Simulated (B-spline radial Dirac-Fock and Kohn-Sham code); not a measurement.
These are calculated numbers from a radial finite-basis atomic code; the model is Dirac-Fock (average of configuration) total-energy differences with a finite nucleus, the Breit interaction including its frequency dependence, and self-energy and vacuum-polarisation corrections. Free atoms and ions in their tabulated ground configurations, energies from the vacuum level.

**Question.** Order these levels by binding energy, lowest first.
A. Lr²⁺ 5f5/2
B. Ts 6d5/2
C. Hs 6p1/2
D. Cr³⁺ 3d
E. W 5p1/2
F. Lr⁺ 6p1/2

**Answer.** B (33.01 eV), A (34.62 eV), D (46.77 eV), E (56.54 eV), F (58.51 eV), C (79.21 eV).
